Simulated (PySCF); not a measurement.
Ligand exchange on a metal centre used in film growth or etching (Zn Cl-N(CH3)2). All species are isolated molecules in the gas phase. One relaxed conformer stands for each flexible species; it need not be the lowest.

Method: B3LYP-D3(BJ)/def2-TZVP // TPSS-D3(BJ)/def2-SVP run with PySCF 2.14.0. All candidates: neutral, multiplicity 1. B3LYP has the VWN-RPA correlation part, as in Gaussian. 

| Quantity | Result |
|---|---|
| HOMO | -8.86 eV |
| LUMO | -2.11 eV |
| HOMO–LUMO gap | 6.74 eV |

Problem. Say which member has these values.
(A) [Zn(N(CH3)2)2]
(B) [Zn(Cl)(N(CH3)2)]
(C) [Zn(Cl)2]

Solution. C, [Zn(Cl)2]. The others give [Zn(N(CH3)2)2]: -5.53 eV, -0.53 eV, 5.00 eV; [Zn(Cl)(N(CH3)2)]: -5.97 eV, -1.25 eV, 4.71 eV
